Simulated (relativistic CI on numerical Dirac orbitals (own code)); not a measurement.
Calculated at this level of theory: Dirac-Coulomb-Breit CI, separate exchange-only KLI orbitals for each configuration, model QED, unscaled Slater integrals (own radial code, finite nucleus).

The strongest absorption lines from the ground level of an ion, among the configurations computed and to levels below about 460 eV (vacuum wavelength in Å, gf): 54.435 (1.3), 54.623 (3.7), 54.797 (5.7), 54.997 (6.4), 67.455 (1.1), 70.839 (1.9), 84.578 (5.1), 89.743 (1.1).

(1) Which ion is it?
A. Bk29+
B. Fm34+
C. Pa25+
D. Bk31+

Results:

(1) D. Bk31+ has 66 electrons and the ground level 4f14.5s2.5p4 3P_2; the strongest line goes to 4f14.5s2.5p3.5d 3D°_3. The pattern of lines fixes the number of electrons, and along that sequence the line energies rise steadily with the charge (about as its square where n changes within one kind of shell, about linearly where n is kept but much faster in heavy ions where fine structure, which grows about as Z⁴, sets the gap, and irregularly where shells cross), which fixes Z. Configurations outside the model, such as inner-shell arrays, can give stronger lines. At this charge energies of transitions that change n are usually good to better than 1 %, and those within a shell (Δn = 0) to a few per cent.

LS names give the leading component of a level, which can be under half, so a name can repeat, a term be missing and a line seem to break the LS rules.

Time and hardware: the calculation behind this took 1.1 s on one thread of Arm Neoverse V1. The host was shared, so the time is rough.
